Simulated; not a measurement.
Task: The mean radii <r> (bohr) of the occupied orbitals of an atom or ion are listed with their occupations. Calculated with a radial shooting solver on a logarithmic mesh with Libxc functionals: scalar-relativistic Kohn-Sham, SCAN, spin-polarised, spherical densities, finite nucleus; meta-GGA in the generalised Kohn-Sham scheme; Fermi nuclear charge, rms radius of each element as measured or else 0.836 A^(1/3) + 0.57 fm.

| orbital | occ. | <r> |
|---|---|---|
| 1s down | 1 | 0.01105 |
| 1s up | 1 | 0.01105 |
| 2s up | 1 | 0.04632 |
| 2s down | 1 | 0.04632 |
| 2p up | 3 | 0.04520 |
| 2p down | 3 | 0.04520 |
| 3s up | 1 | 0.1202 |
| 3s down | 1 | 0.1202 |
| 3p up | 3 | 0.1278 |
| 3p down | 3 | 0.1278 |
| 3d up | 5 | 0.1174 |
| 3d down | 5 | 0.1174 |
| 4s up | 1 | 0.2571 |
| 4s down | 1 | 0.2571 |
| 4p up | 3 | 0.2832 |
| 4p down | 3 | 0.2832 |
| 4d up | 5 | 0.2926 |
| 4d down | 5 | 0.2926 |
| 4f up | 7 | 0.2807 |
| 4f down | 7 | 0.2807 |
| 5s up | 1 | 0.5164 |
| 5s down | 1 | 0.5165 |
| 5p up | 3 | 0.5889 |
| 5p down | 3 | 0.5889 |
| 5d up | 5 | 0.6730 |
| 5d down | 5 | 0.6729 |
| 6s up | 1 | 1.117 |
| 6s down | 1 | 1.114 |
| 6p up | 3 | 1.411 |
| 6p down | 3 | 1.399 |
| 5f up | 7 | 0.8971 |
| 5f down | 7 | 0.8915 |
| 6d up | 2 | 2.038 |

Name the element and its charge. Open shells, if any, are filled with parallel spins first.

Result: Z = 105, dubnium, charge +3: Db3+ in [Rn] 5f14 6d2. The 1s radius gives Z: for a bare nucleus <r> = (2 gamma + 1)/(2Z) with gamma = sqrt(1 - (Z/c)^2), 0.01088 bohr for Z = 105, and screening makes it slightly larger (0.01105 here). The occupations add up to 102, and the charge is Z minus that.

Cost: the calculation behind this took 0.41 s of wall time on one thread (processor not recorded).
